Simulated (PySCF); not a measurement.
Results of a calculation; reference values are marked as such.
**CH6FOSi2**

CH6FOSi2 is a small molecule (built as: Si site whose three back bonds go to CH2SiH3, OH, F), neutral, doublet. The structure, one conformer, was relaxed in the gas phase by PBE0-D3(BJ)/def2-SVP. No frequency run checks that it is a minimum.

SMILES: O[Si](F)C[SiH3]

Coordinates in Å:
```
Si1     1.524   -0.262   -0.623
C2      0.488   -0.227    0.930
Si3    -1.345    0.106    0.593
O4      0.875    0.882   -1.639
F5      1.342   -1.731   -1.315
H6      0.870    0.538    1.625
H7      0.602   -1.207    1.424
H8     -2.138   -0.172    1.831
H9     -1.840   -0.787   -0.496
H10    -1.554    1.531    0.207
H11     1.235    0.963   -2.528
```

EPR values by unrestricted B3LYP, IGLO-III on C F O Si, pcH-1 on H.

(1) Predict g and the largest hyperfine couplings. Where does the spin sit?

(2) How do the isotropic couplings move with BHandHLYP?

Results:

(1) g = 2.0005, 2.0019, 2.0020. The spin sits on Si1 (83 %, bonded to 1 C + 1 F + 1 O) by Mulliken populations.
```csv
atom,isotope,isotropic (MHz),"dipolar, principal values (MHz)"
Si1,29Si,-815.9,"-127.7, 63.4, 64.3"
F5,19F,262.0,"-115.8, -109.4, 225.2"
C2,13C,81.8,"-10.6, -10.2, 20.9"
O4,17O,-18.5,"-31.4, 15.1, 16.3"
Si3,29Si,-17.6,"-7.6, 3.6, 4.0"
H8,1H,14.0,"-1.3, -0.4, 1.7"
```

(2) Si1 -815.9 to -854.4 MHz, F5 262.0 to 286.2 MHz, C2 81.8 to 82.3 MHz, O4 -18.5 to -23.0 MHz.

Run times: of two timed runs behind this (inputs of 11 atoms), the shorter needed 45 s of wall time and the longer 49 s, on one thread of AMD EPYC 7R43. The hosts were shared with other jobs.
